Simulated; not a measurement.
Input file for `C[C@@H]1[O][Ge@@H]1[OH]`:

```yaml
crystal:
  periodic: [false, false, false]
  atoms:
    - {symbol: C, position_ang: [-0.732741, -1.201919, 0.546966]}
    - {symbol: C, position_ang: [0.452376, -0.297237, 0.692261]}
    - {symbol: O, position_ang: [0.144439, 1.081866, 1.015504]}
    - {symbol: Ge, position_ang: [0.954726, 0.991979, -0.608628]}
    - {symbol: O, position_ang: [-0.102958, 1.444068, -1.948319]}
    - {symbol: H, position_ang: [-1.463504, -0.814671, -0.166672]}
    - {symbol: H, position_ang: [-0.420829, -2.195402, 0.216432]}
    - {symbol: H, position_ang: [-1.237267, -1.303744, 1.513775]}
    - {symbol: H, position_ang: [1.236876, -0.711678, 1.329809]}
    - {symbol: H, position_ang: [2.247053, 1.777285, -0.771583]}
    - {symbol: H, position_ang: [-1.012570, 1.172552, -1.798845]}
basis:
  gaussian: {orbitals: def2-TZVPP}
correlation: {method: ccsd_t}
```

```sh
$ dft run in.yaml --threads 4 --pin off --events-out ev --progress --plain --max-ram 10444MiB
```

Output of the program, abridged:

```
Functional definition: HF
1568 factors; integrals over basis functions are off by at most 1.0e-3 eV
mean field evaluation 1: about -62699.7838 eV, gradient 5.2e1 eV
mean field evaluation 2: about -62700.0442 eV, gradient 5.3e1 eV
mean field evaluation 4: about -62705.6884 eV, gradient 5.2e0 eV
mean field evaluation 8: about -62705.7822 eV, gradient 5.6e-1 eV
mean field -62705.78313046 eV, -2304.3950265379 hartree, gradient 2.8e-6 eV, S^2 0.000000; 0 other end points of the search recorded, 0 dependent functions left out
13 core orbitals not correlated: weight in the atoms' cores, before any rotation towards them, 1.000 or more for the frozen orbitals, at most 0.000 for the correlated occupied ones
reference -62705.78313046 eV, -2304.3950265379 hartree; 20, 20 occupied and 223, 223 virtual orbitals, 1568 factors
second order -29.34980577 eV of doubles, -0.00000000 eV of singles
cycle   1  -28.87039329 eV  change    4.8e-1 eV  update   1.3e-1
cycle   2  -29.66452405 eV  change   -7.9e-1 eV  update   4.2e-2
cycle   3  -29.85205691 eV  change   -1.9e-1 eV  update   2.2e-2
cycle   4  -29.83562739 eV  change    1.6e-2 eV  update   5.6e-3
cycle   5  -29.83214650 eV  change    3.5e-3 eV  update   2.9e-3
cycle   6  -29.83413626 eV  change   -2.0e-3 eV  update   1.0e-3
cycle   7  -29.83381216 eV  change    3.2e-4 eV  update   4.3e-4
cycle   8  -29.83359602 eV  change    2.2e-4 eV  update   1.3e-4
cycle   9  -29.83363510 eV  change   -3.9e-5 eV  update   5.3e-5
cycle  10  -29.83363584 eV  change   -7.4e-7 eV  update   1.8e-5
perturbative correction -1.23062931 eV, -0.0452247931 hartree
Total energy: -62736.84739561 eV, -2305.5366172262 hartree
```

Run time 4.5 min (4 threads of an Arm Neoverse V2 on a shared host); peak host memory 6.2 GiB.

MP2 recovers 94.5 % of the CCSD(T) correlation energy and the triples give 4.0 %; T1 = 0.0135.
